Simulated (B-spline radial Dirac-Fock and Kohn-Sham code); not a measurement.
**Magnetic form factor of the 4f shell of Ac³⁹⁺**

System: Ac³⁹⁺ in the configuration [Kr] 4d10 4f4.

These are calculated numbers from a radial finite-basis atomic code; the model is relativistic Hartree-Fock (Dirac-Fock) wave functions, averaged over the configuration. ⟨j_K⟩ is the integral of the 4f radial density with the spherical Bessel function j_K(4πsr), s = sin θ/λ.

Hund's rules give S = 2, L = 6, J = 4 for 4f4, so g = 0.600, and the dipole approximation is F = ⟨j0⟩ + C₂⟨j2⟩ with C₂ = (2 − g)/g = 2.333.

| s (Å⁻¹) | ⟨j0⟩ | ⟨j2⟩ | ⟨j4⟩ | ⟨j6⟩ | F (dipole) |
| --- | --- | --- | --- | --- | --- |
| 0 | 1.0000 | 0.0000 | 0.0000 | 0.0000 | 1.0000 |
| 0.05 | 0.9978 | 0.0009 | 0.0000 | 0.0000 | 0.9999 |
| 0.1 | 0.9913 | 0.0035 | 0.0000 | 0.0000 | 0.9994 |
| 0.15 | 0.9804 | 0.0078 | 0.0000 | 0.0000 | 0.9986 |
| 0.2 | 0.9654 | 0.0137 | 0.0001 | 0.0000 | 0.9975 |
| 0.25 | 0.9465 | 0.0212 | 0.0002 | 0.0000 | 0.9959 |
| 0.3 | 0.9239 | 0.0300 | 0.0004 | 0.0000 | 0.9938 |
| 0.35 | 0.8977 | 0.0400 | 0.0007 | 0.0000 | 0.9911 |
| 0.4 | 0.8685 | 0.0511 | 0.0011 | 0.0000 | 0.9877 |
| 0.45 | 0.8364 | 0.0631 | 0.0017 | 0.0000 | 0.9836 |
| 0.5 | 0.8019 | 0.0757 | 0.0026 | 0.0001 | 0.9785 |
| 0.6 | 0.7270 | 0.1022 | 0.0050 | 0.0002 | 0.9655 |
| 0.7 | 0.6469 | 0.1290 | 0.0086 | 0.0004 | 0.9479 |
| 0.8 | 0.5646 | 0.1546 | 0.0136 | 0.0007 | 0.9252 |
| 0.9 | 0.4829 | 0.1776 | 0.0199 | 0.0014 | 0.8973 |
| 1 | 0.4040 | 0.1972 | 0.0275 | 0.0024 | 0.8641 |
| 1.1 | 0.3300 | 0.2125 | 0.0361 | 0.0037 | 0.8259 |
| 1.2 | 0.2623 | 0.2233 | 0.0456 | 0.0056 | 0.7833 |
| 1.4 | 0.1489 | 0.2310 | 0.0657 | 0.0110 | 0.6879 |
| 1.6 | 0.0661 | 0.2225 | 0.0849 | 0.0185 | 0.5852 |

Radial moments of the shell: ⟨r²⟩ = 0.1192, ⟨r⁴⟩ = 0.02271, ⟨r⁶⟩ = 0.006348 in powers of bohr.
